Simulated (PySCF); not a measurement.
Isomers of C5H15PSi, one conformer each; single-point electronic energies without zero-point terms and without any empirical dispersion term.

Level: PBE0/pcSseg-1 in PySCF, non-relativistic, each on one gas-phase PBE0-D3(BJ)/def2-SVP geometry that isn't relaxed in the solvent. The solvent is an IEF-PCM continuum (cavity from Bondi-type radii × 1.2). Only the electrostatic response of the medium enters.

| isomer | relative energy, gas (kcal/mol) | dipole (D) |
| --- | --- | --- |
| `CP(C)[Si](C)(C)C` | 0.0 | 1.44 |
| `CC(C)P(C)C[SiH3]` | 29.1 | 1.68 |

**Question.** How do the relative energies look in water (ε = 78.36)?

**Answer.** 
| isomer | relative energy, solvent (kcal/mol) | E(solvent) − E(gas) (kcal/mol) | dipole in solvent (D) |
| --- | --- | --- | --- |
| `CP(C)[Si](C)(C)C` | 0.0 | -3.5 | 2.21 |
| `CC(C)P(C)C[SiH3]` | 29.6 | -3.0 | 2.48 |

The order is unchanged. Conformers: `[CH3:1][CH:2]([CH3:3])[P:4]([CH3:5])[CH2:6][SiH3:7]` with C1–C2–P4–C5 -67°, C2–P4–C6–Si7 177°. `CP(C)[Si](C)(C)C` gains most from the continuum, while `CC(C)P(C)C[SiH3]` has the largest gas-phase dipole. The gains span 0.5 kcal/mol, the gas-phase energies 29.1 kcal/mol.

Time and hardware: 4 timed runs behind this (PBE0/pcSseg-1 NMR shielding; inputs of 22 atoms) took 33 to 44 s of wall time each, on one thread of Arm Neoverse V2 or Intel Xeon Platinum 8488C. The hosts were shared with other jobs.
